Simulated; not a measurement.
A set of 12 reactions (redistribution), with CCSD(T)/CBS values in kJ/mol:

```csv
reaction,ΔE
`C#C[SiH2][CH](F)[AlH2]` + `CCB(C)F` → `C#C[SiH2]B(C)F` + `CC[CH](F)[AlH2]`,75.8
`[NH2][Ti]([Cl])([Cl])[Cl]` + `CC[SiH2]F` → `[CH3][Ti]([Cl])([Cl])[Cl]` + `NC[SiH2]F`,138.1
`N[SiH](O)O` + `NCC1BN1` → `NC[SiH](O)O` + `NC1BN1`,104.8
`N[SiH](O)O` + `NB(O)C=O` → `O=C[SiH](O)O` + `NB(N)O`,13.0
`COB(C)F` + `B[CH2][GeH2][Cl]` → `BB(C)OC` + `F[CH2][GeH2][Cl]`,314.9
`[CH3][GeH]([F])[CH2]F` + `BBN` → `[BH2][GeH]([CH3])[F]` + `NBCF`,-43.0
`CB(Cl)[SiH2]O` + `C[O][GaH][CH3]` → `CB[SiH2]O` + `C[O][Ga]([CH3])[Cl]`,-22.2
`F[BH][SnH2][SiH3]` + `BOCCS` → `[BH2][SnH2][BH]F` + `[SiH3]OCCS`,102.8
`C[Si](O)(O)Br` + `CBBO` → `O[SiH](O)Br` + `CBBOC`,105.8
`[AlH2][InH][Cl]` + `[CH3][SnH2][CH3]` → `[Cl][InH2]` + `[CH3][SnH]([CH3])[AlH2]`,15.0
`CC[O][InH][CH3]` + `BCN[SiH3]` → `CC[O][InH2]` + `BCN[SiH2]C`,-10.9
`NBC[SiH2]Cl` + `[SiH3]/C=C/Br` → `[SiH3]/C=C\[SiH2]Cl` + `NBCBr`,21.7
```

Gas-phase electronic energies from the program, PBE0-D4/def2-TZVP geometries. CCSD(T)/CBS adds triple-zeta CCSD(T) − MP2 to the extrapolated MP2 energy (def2 sets, frozen cores). This one scheme is used for every species. Double bonds are as drawn, so ΔE can hold a change between cis and trans. Functionals use def2-TZVPP. def2 core potentials past Kr. For Br, Ga, Ge, In, Sn, Ti outer-core shells are correlated without core-valence functions, which leaves a few kJ/mol of doubt a bond. Scalar relativity is left out up to krypton. Each species was taken in one conformer, which may not be the lowest.

Q: Give the mean, mean absolute and largest difference (level minus CCSD(T)/CBS, kJ/mol) for: PBE-D4, r2SCAN-D4, ωB97X-V, r2SCAN, PBE0, MP2/def2-TZVPP, SCS-MP2/def2-TZVPP, CCSD(T)/def2-TZVPP, HF/def2-QZVPP, MP2/def2-QZVPP, SCS-MP2/def2-QZVPP, HF/CBS(def2), MP2/CBS(def2), CCSD/CBS(def2). (An estimate is asked.)

A: Computed: 
```
             level  mean  mean absolute  largest
            PBE-D4  -0.5            7.5    -19.9
         r2SCAN-D4   1.3            4.4      7.5
           ωB97X-V  -2.2            3.7    -13.1
            r2SCAN   1.3            4.4      7.9
              PBE0  -0.5            4.8     12.0
    MP2/def2-TZVPP   4.1            4.3     14.0
SCS-MP2/def2-TZVPP   0.5            3.0     -5.5
CCSD(T)/def2-TZVPP   0.3            1.5      2.8
     HF/def2-QZVPP  -5.8            8.3    -20.4
    MP2/def2-QZVPP   3.9            4.1     14.4
SCS-MP2/def2-QZVPP   0.4            2.6     -5.6
      HF/CBS(def2)  -5.8            8.3    -20.4
     MP2/CBS(def2)   3.8            4.0     14.9
    CCSD/CBS(def2)  -1.5            2.0     -8.5
```

The largest T1 diagnostic in the set is 0.025, for `[NH2][Ti]([Cl])([Cl])[Cl]` (customary mark 0.02).

CCSD(T)/CBS is a level of theory with its own doubt, and the functionals carry their triple-zeta basis error, so these figures describe this set and don't rank the functionals.

Wall times of runs on species here (4 to 15 atoms): PBE-D4/def2-TZVPP single point (47 runs), 0.7 to 5 s each on 2 to 4 threads, plus one NVIDIA H100 GPU for one of the runs; r2SCAN-D4/def2-TZVPP single point (47 runs), 1.6 to 9.1 s each on 2 to 4 threads, plus one NVIDIA H100 GPU for one of the runs; wB97X-V/def2-TZVPP single point (47 runs), 2.3 to 14 s each on 2 to 4 threads, plus one NVIDIA H100 GPU for one of the runs; MP2/def2-QZVPP single point (43 runs), 4.1 to 42 s each on 2 to 4 threads, plus one NVIDIA H100 GPU for 3 of the runs; PBE0-D4/def2-TZVP relaxation (47 runs), 4 s to 2.6 min each on 2 to 4 threads, plus one NVIDIA H100 GPU for 3 of the runs; CCSD(T)/def2-TZVPP single point (47 runs), 2 s to 18 min each on 2 to 4 threads, plus one NVIDIA H100 GPU for 6 of the runs. They ran on various AMD EPYC, Arm Neoverse and Intel Xeon processors (where recorded). Some hosts and some GPUs were shared, and the program was a development build.
